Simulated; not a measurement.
In21+, configuration [Ne] 3s1 3p6 3d10 4f1 (not the ground configuration).

Calculated with a radial shooting solver on a logarithmic mesh with Libxc functionals: Dirac Kohn-Sham, B86b exchange with PBE correlation, spin-unpolarised, spherical densities, finite nucleus; open shells are shared between the two j in proportion to 2j + 1; Fermi nuclear charge, rms radius 4.6156 fm.

Energy parts (hartree):
| part | energy |
|---|---|
| total | -5657.74344 |
| kinetic | 5949.40106 |
| electron-nucleus | -13036.37364 |
| Hartree | 1567.47047 |
| exchange-correlation | -138.24133 |

Orbitals (lengths in bohr, moments of r in powers of bohr):
orbital      occ.  eigenvalue (hartree)      <r^4>  <1/r>  small-component weight
1s1/2           2             -1044.125  3.713e-06  51.87                3.23e-02
2s1/2           2             -176.3749  0.0006428  12.03                6.85e-03
2p1/2           2             -166.2480  0.0004146  12.01                6.87e-03
2p3/2           4             -158.4509  0.0004837  11.22                6.57e-03
3s1/2           1             -51.07251    0.02665  4.327                2.05e-03
3p1/2           2             -46.99349    0.02538  4.243                2.00e-03
3p3/2           4             -45.51110    0.02840  4.051                1.92e-03
3d3/2           4             -38.38867    0.02269  3.910                1.81e-03
3d5/2           6             -38.07598    0.02348  3.860                1.79e-03
4s1/2           0             -22.80354     0.4626  2.002                7.88e-04
4p1/2           0             -21.24432     0.5005  1.941                7.55e-04
4p3/2           0             -20.82213     0.5414  1.883                7.36e-04
4f5/2    0.428571             -15.44237     0.5851  1.552                5.13e-04
4f7/2    0.571429             -15.42590     0.5887  1.548                5.12e-04

The highest occupied level is 4f7/2 at -419.76 eV. The configuration is held as typed, so some empty levels lie below it. The electron density at the nucleus is 1.726e+05 e/bohr^3.

The calculation behind this took 0.14 s on one thread of Arm Neoverse N1. The host was shared, so the time is rough.
